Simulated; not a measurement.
All-electron atom: Ir60+ in [Ne] 3s2 3p4 4s1 (not the ground configuration). Method: Dirac Kohn-Sham, RPBE, spin-unpolarised, spherical densities, point nucleus; open shells fill j = l - 1/2 first; computed with a radial shooting solver on a logarithmic mesh with Libxc functionals.

Radial electron density D(r) = 4 pi r^2 rho(r):

r (bohr)   D(r) (e/bohr)
0.0008225          7.102
0.0009274          8.521
0.001037           10.08
0.00117            12.04
0.001319           14.35
0.001475           16.86
0.001663           19.97
0.001875           23.56
0.002097           27.39
0.002365           32.05
0.002645           36.93
0.002982           42.75
0.003362           49.15
0.003761           55.62
0.00424            62.99
0.004781           70.67
0.005348           77.96
0.006029           85.64
0.006744           92.42
0.007604           98.92
0.008573           104.3
0.009589           107.9
0.01081            110.1
0.01209            110.4
0.01363            108.9
0.01537            105.8
0.0172             102.2
0.01939            98.24
0.02186            95.36
0.02445            94.62
0.02757            96.68
0.03083            101.5
0.03477            109.1
0.0392             117.8
0.04384            124.8
0.04943            128.4
0.05574            125.7
0.06234            116.8
0.07029            101.3
0.07862            83.83
0.08864            66.08
0.09995            53.20
0.1118             47.33
0.126              46.67
0.141              48.17
0.159              47.96
0.1792             43.27
0.2005             35.13
0.226              24.99
0.2548             16.38
0.285              10.98
0.3214             7.548
0.3595             5.421
0.4053             3.507
0.457              1.908
0.5111            0.8780
0.5763            0.2943
0.6498           0.07295
0.7268           0.01470
0.8195          0.001853
0.9166         0.0001859

D(r) has 3 maxima, at r = 0.0116, 0.0502, 0.149 bohr, and minima at 0.0241, 0.120 bohr, inside which lie 2.10, 10.58 electrons.

Time and hardware: the run behind this took 0.09 s of wall time on one thread (processor not recorded).
